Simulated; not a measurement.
A set of 12 reactions (ligand exchange), with CCSD(T)/CBS values in kJ/mol:

| reaction | ΔE |
| --- | --- |
| `CC[SiH2]F` + `O[SiH](F)F` → `F[SiH2]O[SiH](F)F` + `CC` | -129.6 |
| `N=C([SiH3])O[SiH3]` + `NC(O)(O)F` → `NC(O)(F)O[SiH3]` + `N=C(O)[SiH3]` | 1.4 |
| `CC(Cl)BS` + CH₃NH₂ → `CNBS` + `CCCl` | -122.8 |
| `C#C[SiH2]S` + `C=N` → `C=N[SiH2]S` + `C#C` | -4.6 |
| `Cl[CH]([GeH3])Br` + `O[SiH2]O` → `O[SiH2][O][GeH3]` + `ClCBr` | -49.8 |
| `N[SiH](F)[O][SnH3]` + `CCS` → `CC[S][SnH3]` + `N[SiH](O)F` | -17.4 |
| `Cl[SiH2][GeH3]` + H–F → `[F][GeH3]` + `[SiH3]Cl` | -32.0 |
| `CC[SiH2]F` + `C[NH][GeH3]` → `C[N]([GeH3])[SiH2]F` + `CC` | -87.9 |
| `CB(O)[SiH3]` + `CC[SiH2]O` → `CC[SiH2]O[SiH3]` + `CBO` | -130.1 |
| `[SiH3]C1C=C1` + `N[AsH2]` → `N[AsH][SiH3]` + `C1=CC1` | -34.4 |
| `[SiH3]BCBr` + `N=C1C[SiH2]1` → `[SiH3]/N=C1\C[SiH2]1` + `BCBr` | -44.3 |
| `[SiH3][O][Al]([Cl])[Br]` + `NBS` → `[SiH3]NBS` + `[OH][Al]([Cl])[Br]` | 63.8 |

Isolated molecules relaxed with PBE0-D4/def2-TZVP; ΔE leaves out vibrations. CCSD(T)/CBS is the MP2 limit (def2-TZVPP, def2-QZVPP) plus CCSD(T) − MP2 in def2-TZVPP, frozen cores. This one scheme is used for every species. Functionals use def2-TZVPP. B3LYP here is the variant with VWN-RPA as its local correlation; programs differ in this. def2 core potentials past Kr. For As, Br, Ge, Sn outer-core shells are correlated without core-valence functions, which leaves a few kJ/mol of doubt a bond. Scalar relativity is left out up to krypton. One conformer a species, not always the lowest. Close contacts that the SMILES don't draw, and that count in the energies: Br···B 2.29 Å in `[SiH3]BCBr`; Br···B 2.32 Å in `BCBr`.

Question: Give the mean, mean absolute and largest difference (level minus CCSD(T)/CBS, kJ/mol) for: PBE-D4, PBE0-D4, ωB97M-V, B2PLYP, PBE, B3LYP, MP2/def2-TZVPP, SCS-MP2/def2-TZVPP, CCSD(T)/def2-TZVPP, HF/def2-QZVPP, MP2/def2-QZVPP, SCS-MP2/def2-QZVPP, MP2/CBS(def2), CCSD/CBS(def2). (An estimate is asked.)

Answer: the program gave:
| level | mean | mean absolute | largest |
| --- | --- | --- | --- |
| PBE-D4 | 4.6 | 7.9 | 26.0 |
| PBE0-D4 | 2.3 | 5.5 | 15.6 |
| ωB97M-V | -1.3 | 2.8 | -10.9 |
| B2PLYP | -3.4 | 4.7 | -16.6 |
| PBE | 4.3 | 7.8 | 27.7 |
| B3LYP | -3.1 | 5.5 | -18.0 |
| MP2/def2-TZVPP | -2.3 | 2.8 | -7.4 |
| SCS-MP2/def2-TZVPP | -3.8 | 5.9 | -18.4 |
| CCSD(T)/def2-TZVPP | -0.3 | 1.8 | -6.5 |
| HF/def2-QZVPP | -11.9 | 17.6 | -43.1 |
| MP2/def2-QZVPP | -2.4 | 2.9 | -8.1 |
| SCS-MP2/def2-QZVPP | -3.9 | 5.6 | -16.3 |
| MP2/CBS(def2) | -2.0 | 2.8 | -8.1 |
| CCSD/CBS(def2) | -1.2 | 2.0 | -4.3 |

The largest T1 diagnostic in the set is 0.014, for `N=C(O)[SiH3]` (customary mark 0.02).

CCSD(T)/CBS is a level of theory with its own doubt, and the functionals carry their triple-zeta basis error, so these figures describe this set and don't rank the functionals.

Wall-clock times of runs on species here (2 to 15 atoms): PBE-D4/def2-TZVPP single point (46 runs), 0.2 to 7 s each on 2 to 4 threads, plus one NVIDIA H100 GPU for 2 of the runs; wB97M-V/def2-TZVPP single point (46 runs), 0.55 to 23 s each on 2 to 4 threads, plus one NVIDIA H100 GPU for 2 of the runs; CCSD(T)/def2-QZVPP single point (7 runs), 0.75 s to 4.8 min each on 2 threads, plus one NVIDIA H100 GPU for 2 of the runs; PBE0-D4/def2-TZVP vibrational analysis (39 runs), 1.2 s to 3.1 min each on 2 to 4 threads, plus one NVIDIA H100 GPU for 2 of the runs. They ran on various AMD EPYC, Arm Neoverse and Intel Xeon processors (where recorded). Some hosts and some GPUs were shared, so the times are rough. The program was a development build.
